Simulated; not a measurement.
The program was given this input:
Input:
```yaml
crystal:
  periodic: [false, false, false]
  atoms:
    - {symbol: S, position_ang: [-0.02987678, -0.05148278, -1.50553395]}
    - {symbol: C, position_ang: [0.00690923, -0.06063702, -0.03955057]}
    - {symbol: S, position_ang: [0.01259497, 0.05717140, 1.56906961]}
basis:
  gaussian:
    orbitals: def2-SV_P_.json
hamiltonian:
  xc: hf
total_charge: 1
magnetization: {spin_polarized: true, initial_magnetization: 1}
relax: {}
```
The basis file holds def2-SV(P) in the JSON format of the Basis Set Exchange.

**Question.** What does this run give for the Mulliken (on the basis functions themselves) charges in atom order, <S^2>, number of basis functions, total energy at the end of the optimisation?

**Answer.** 
```
Item                                                                                    Value
------------------------------------------------------------------  -------------------------
Mulliken (on the basis functions themselves) charges in atom order  S1 0.47, C2 0.06, S3 0.47
<S^2>                                                                                   1.026
number of basis functions                                                                  50
total energy at the end of the optimisation                                      -832.3117 Eh
```

**Question.** Roughly what does it cost on one core?

**Answer.** about 15 core-seconds (a rough figure).
